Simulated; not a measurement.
A nudged elastic band was laid between two geometries of C3H11PSi (16 atoms, charge 0, multiplicity 1).

Level of theory: RKS PBE-D4/def2-SVP.

* movable images: 9
* climbing image: yes
* spring: 5.0 eV/Å²
* optimiser: quadratic models (default)
* start path: through a guess of the saddle point
* force threshold: 0.05 eV/Å
* iteration limit: 27
* end points: relaxed

First end point:

```xyz
16
Properties=species:S:1:pos:R:3
C -0.660 1.068 1.132
C 0.554 0.248 0.667
C 0.570 -1.160 1.280
Si 0.659 0.179 -1.240
P -1.181 -0.921 -2.042
H -0.660 2.095 0.712
H -0.678 1.159 2.239
H -1.614 0.584 0.832
H 1.481 0.783 0.979
H -0.312 -1.752 0.955
H 0.543 -1.111 2.390
H 1.476 -1.731 0.992
H 0.788 1.572 -1.805
H 1.865 -0.620 -1.665
H -2.025 0.246 -1.966
H -0.831 -0.661 -3.416
```

Last end point:

```xyz
16
Properties=species:S:1:pos:R:3
C -0.653 1.094 1.110
C 0.566 0.285 0.642
C 0.629 -1.100 1.303
Si 0.623 0.146 -1.263
P -1.217 -1.015 -1.972
H -0.646 1.226 2.213
H -1.604 0.578 0.854
H -0.689 2.105 0.653
H 1.489 0.850 0.911
H -0.249 -1.721 1.024
H 0.630 -1.013 2.411
H 1.539 -1.662 1.010
H 0.718 1.517 -1.886
H 1.829 -0.653 -1.688
H -2.077 0.141 -1.916
H -0.911 -0.799 -3.363
```

Q: What changes between the two ends?

A: No bond is made or broken. The dihedral H8–C1–C2–Si4 goes from 65 to -56°. The two ends are copies of one structure, up to a mirror image or an exchange of like atoms.

Q: What energy profile does the band end with?

A: It converged. The highest image is number 5 of 0 to 10, 3.2 kcal/mol above the ends, which have the same energy within 2 meV. A vibrational analysis at the climbing image gives one clearly imaginary mode, 233i cm⁻¹: a first-order saddle point.

```json
{"image": "0", "path coordinate (Å)": "0.00", "energy (kcal/mol)": "0.0", "dihedral H8–C1–C2–Si4 (°)": "65"}
{"image": "1", "path coordinate (Å)": "0.39", "energy (kcal/mol)": "0.2", "dihedral H8–C1–C2–Si4 (°)": "55"}
{"image": "2", "path coordinate (Å)": "0.77", "energy (kcal/mol)": "1.0", "dihedral H8–C1–C2–Si4 (°)": "43"}
{"image": "3", "path coordinate (Å)": "1.16", "energy (kcal/mol)": "2.0", "dihedral H8–C1–C2–Si4 (°)": "30"}
{"image": "4", "path coordinate (Å)": "1.55", "energy (kcal/mol)": "2.9", "dihedral H8–C1–C2–Si4 (°)": "17"}
{"image": "5", "path coordinate (Å)": "1.94", "energy (kcal/mol)": "3.2", "dihedral H8–C1–C2–Si4 (°)": "4"}
{"image": "6", "path coordinate (Å)": "2.30", "energy (kcal/mol)": "2.9", "dihedral H8–C1–C2–Si4 (°)": "-8"}
{"image": "7", "path coordinate (Å)": "2.66", "energy (kcal/mol)": "2.1", "dihedral H8–C1–C2–Si4 (°)": "-20"}
{"image": "8", "path coordinate (Å)": "3.03", "energy (kcal/mol)": "1.1", "dihedral H8–C1–C2–Si4 (°)": "-32"}
{"image": "9", "path coordinate (Å)": "3.39", "energy (kcal/mol)": "0.3", "dihedral H8–C1–C2–Si4 (°)": "-44"}
{"image": "10", "path coordinate (Å)": "3.76", "energy (kcal/mol)": "0.0", "dihedral H8–C1–C2–Si4 (°)": "-56"}
```

Q: What is the geometry of the highest image?

A: 
```xyz
16
Properties=species:S:1:pos:R:3:forces:R:3
C -0.651 1.124 1.101 0.01 -0.01 0.00
C 0.563 0.274 0.638 0.00 0.01 0.00
C 0.604 -1.118 1.291 0.00 0.00 0.00
Si 0.643 0.144 -1.264 0.01 0.01 0.00
P -1.147 -1.075 -2.004 0.00 0.00 0.01
H -0.332 2.044 1.629 0.00 0.00 0.00
H -1.292 0.550 1.801 0.00 0.00 0.00
H -1.312 1.450 0.269 0.00 0.00 0.00
H 1.499 0.810 0.914 0.00 -0.01 0.00
H -0.281 -1.725 1.007 0.00 0.00 0.00
H 0.611 -1.040 2.399 0.00 0.00 0.00
H 1.506 -1.690 0.992 0.00 0.00 0.00
H 0.687 1.525 -1.872 0.00 0.00 0.00
H 1.883 -0.602 -1.690 0.00 0.00 0.00
H -2.075 0.009 -1.789 0.00 0.00 0.00
H -0.928 -0.702 -3.379 0.00 0.00 0.00
```

Q: What are the harmonic wavenumbers there?

A: 233i, 64, 110, 125, 220, 247, 310, 391, 429, 459, 590, 626, 650, 731, 796, 875, 903, 922, 953, 991, 1044, 1085, 1121, 1182, 1259, 1339, 1355, 1418, 1420, 1421, 1423, 2133, 2147, 2310, 2328, 2955, 2960, 2965, 3037, 3038, 3051, 3064 cm⁻¹.

Time of the run: 3.8 min on 2 threads of Intel(R) Xeon(R) Platinum 8259CL CPU @ 2.50GHz (Skylake/Cascade Lake), on a shared host, peak memory 0.21 GiB.
